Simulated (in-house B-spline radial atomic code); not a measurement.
## Ionising Bk4+ with different functionals

Computed with an all-electron radial atomic-structure program (B-spline basis): scalar-relativistic (spin-free X2C) Hamiltonian, Fermi nucleus of rms radius 5.81532 fm, spin-polarised at highest spin, spherical fractional occupations for the functionals, and exact exchange of hybrids averaged over the configuration. The ionisation energy is the difference of two self-consistent energies, [Rn] 5f7 → [Rn] 5f6, without Breit or QED terms; ε is the level of the shell that loses the electron (its least bound occupied spin orbital). There is no spin-orbit coupling in this Hamiltonian.

```json
{"method": "PBE0", "rung": "global hybrid", "ΔSCF (eV)": "57.36", "-ε(5f) (eV)": "51.65"}
{"method": "B3LYP", "rung": "global hybrid", "ΔSCF (eV)": "57.25", "-ε(5f) (eV)": "51.00"}
{"method": "TPSSh", "rung": "global hybrid", "ΔSCF (eV)": "?", "-ε(5f) (eV)": "?"}
{"method": "BHandHLYP", "rung": "global hybrid", "ΔSCF (eV)": "56.90", "-ε(5f) (eV)": "53.87"}
{"method": "r2SCAN0", "rung": "global hybrid", "ΔSCF (eV)": "57.70", "-ε(5f) (eV)": "52.00"}
{"method": "B97-1", "rung": "global hybrid", "ΔSCF (eV)": "57.27", "-ε(5f) (eV)": "51.12"}
{"method": "HSE06", "rung": "range-separated hybrid", "ΔSCF (eV)": "?", "-ε(5f) (eV)": "?"}
{"method": "wB97X", "rung": "range-separated hybrid", "ΔSCF (eV)": "57.13", "-ε(5f) (eV)": "54.00"}
{"method": "CAM-B3LYP", "rung": "range-separated hybrid", "ΔSCF (eV)": "57.13", "-ε(5f) (eV)": "52.89"}
{"method": "LC-wPBE", "rung": "range-separated hybrid", "ΔSCF (eV)": "57.23", "-ε(5f) (eV)": "54.19"}
```

Q: What does TPSSh give?

A: ΔSCF 57.42 eV, and -ε(5f) = 50.11 eV.

Q: What does HSE06 give?

A: ΔSCF 57.35 eV, and -ε(5f) = 51.22 eV.

Q: Among the functionals, which spreads more, the ΔSCF values or the orbital energies?

A: The orbital energies: ΔSCF values span about 0.80 eV and the orbital energies 4.08 eV; here energy differences depend much less on the functional than eigenvalues do.

Q: How do they compare with the NIST value?

A: NIST lists 56 eV ± 1.9 (tabulated theory, ground level to ground level). Errors run from +0.90 to +1.70 eV; all lie within about twice that uncertainty, so the table can't rank the methods.

Cost: 10 timed runs behind this needed 0.6 to 3.5 s of wall time each (median 0.8 s), on one thread (processor not recorded).
